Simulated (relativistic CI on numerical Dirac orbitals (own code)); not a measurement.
Calculated at this level of theory: Dirac-Coulomb-Breit CI, KLI orbitals optimised for each configuration, a model potential for QED, unscaled Slater integrals (own radial code, finite nucleus).

The strongest absorption lines from the ground level of an ion, among the configurations computed and to levels below about 377 eV (vacuum wavelength in Å, gf): 37.809 (4.3), 39.374 (6.2), 54.166 (7.9), 54.719 (2.3), 55.059 (4.2), 57.968 (2.5), 66.793 (2.2), 68.266 (1.8).

Which ion is it?
A. Db³⁷⁺
B. Es²⁹⁺
C. Rg⁴¹⁺
D. Db³⁵⁺

D. Db³⁵⁺ has 70 electrons and the ground level 5s²5p⁶5d² ³F2; the strongest line goes to 5s²5p⁶5d5f ³G°3. The pattern of lines fixes the number of electrons, and along that sequence the line energies rise steadily with the charge (about as its square where n changes within one kind of shell, about linearly where n is kept but much faster in heavy ions where fine structure, which grows about as Z⁴, sets the gap, and irregularly where shells cross), which fixes Z. Configurations outside the model, such as inner-shell arrays, can give stronger lines. At this charge energies of transitions that change n are usually good to better than 1 %, and those within a shell (Δn = 0) to a few per cent. Terms inside the open d or f shell come out 10 to 20 % too wide with unscaled integrals.

LS names give the leading component of a level, which can be under half, so a name can repeat, a term be missing and a line seem to break the LS rules.

The run behind this needed 1.3 s on one thread of Intel Xeon 6975P-C (Granite Rapids). The host was shared, so the time is rough.
